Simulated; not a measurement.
Reactions of CH8ClNSi2 (`[SiH3]NC[SiH2]Cl`).

Gas-phase electronic energies from the program, PBE0-D4/def2-TZVP geometries. CCSD(T)/CBS adds triple-zeta CCSD(T) − MP2 to the extrapolated MP2 energy (def2 sets, frozen cores). This one scheme is used for every species. DFT in def2-TZVPP. B3LYP here is the variant with VWN-RPA as its local correlation; programs differ in this. Triplets are unrestricted, without spin–orbit coupling. For Se outer-core shells are correlated without core-valence functions, which leaves a few kJ/mol of doubt a bond. Scalar relativity is left out up to krypton. Each species was taken in one conformer, which may not be the lowest.

```tsv
reaction	PBE-D4 (eV)	B2PLYP (eV)	B3LYP-D4 (eV)	CCSD(T)/CBS(def2) (eV)
`[SiH3]NC[SiH2]Cl` → `[SiH3]CN[SiH2]Cl`	-0.16	-0.15	-0.15	-0.15
`[SiH3]NC[SiH2]Cl` + H–F → `FCN[SiH3]` + `[SiH3]Cl`	0.37	0.30	0.33	0.47
`[SiH3]NC[SiH2]Cl` → `CN[SiH3]` + `[SiH]Cl`	1.93	1.87	1.89	1.98
`[SiH3]NC[SiH2]Cl` + `O[SiH](Cl)Cl` → `Cl[SiH2]O[SiH](Cl)Cl` + `CN[SiH3]`	-1.09	-1.28	-1.28	-1.26
`[SiH3]NC[SiH2]Cl` + H₂ → `[SiH3]CN[SiH3]` + HCl	0.85	0.82	0.84	0.86
`[SiH3]NC[SiH2]Cl` + `C=CN[SiH3]` → `C=CN([SiH3])[SiH2]Cl` + `CN[SiH3]`	-0.52	-0.57	-0.59	-0.64
`[SiH3]NC[SiH2]Cl` + `[NH2][AlH][SeH]` → `[SiH3][NH][AlH][SeH]` + `NC[SiH2]Cl`	-0.10	-0.09	-0.10	-0.13
`[SiH3]NC[SiH2]Cl` → `NC[SiH2]Cl` + `[SiH2]`	2.87	2.86	2.87	2.89
`[SiH3]NC[SiH2]Cl` → `[CH2]` (triplet) + `[SiH3]N[SiH2]Cl`	3.46	3.18	3.24	3.27
`[SiH3]NC[SiH2]Cl` → `C[Si](N)([SiH3])Cl`	-1.30	-1.14	-1.18	-1.19
```

Largest T1 diagnostic: 0.014, for `[SiH2]`.

Wall times of runs on species here (2 to 14 atoms): PBE-D4/def2-TZVPP single point (21 runs), 0.1 to 4.6 s each on 2 to 4 threads, plus one NVIDIA H100 GPU for 2 of the runs; PBE0-D4/def2-TZVP vibrational analysis (16 runs), 0.15 s to 4.1 min each on 2 to 4 threads, plus one NVIDIA H100 GPU for one of the runs. They ran on various AMD EPYC, Arm Neoverse and Intel Xeon processors (where recorded). Some hosts and some GPUs were shared, so the times are rough. The program was a development build.
